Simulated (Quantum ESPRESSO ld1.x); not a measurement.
Problem. The mean radii <r> (bohr) of the occupied orbitals of an atom or ion are listed with their occupations. Calculated with ld1.x of Quantum ESPRESSO 7.5: Dirac Kohn-Sham, BLYP, spin-unpolarised, spherical densities, point nucleus.

orbital  occ.      <r>
1s1/2       2  0.01546
2s1/2       1  0.06190

Name the element and its charge. Open shells, if any, are shared by 2j + 1.

Solution. Z = 84, polonium, charge +81: Po81+ in [He] 2s1. The 1s radius gives Z: for a bare nucleus <r> = (2 gamma + 1)/(2Z) with gamma = sqrt(1 - (Z/c)^2), 0.01536 bohr for Z = 84, and screening makes it slightly larger (0.01546 here). The occupations add up to 3, and the charge is Z minus that.

Timing: the calculation behind this needed 0.69 s of wall time on one thread (processor not recorded).
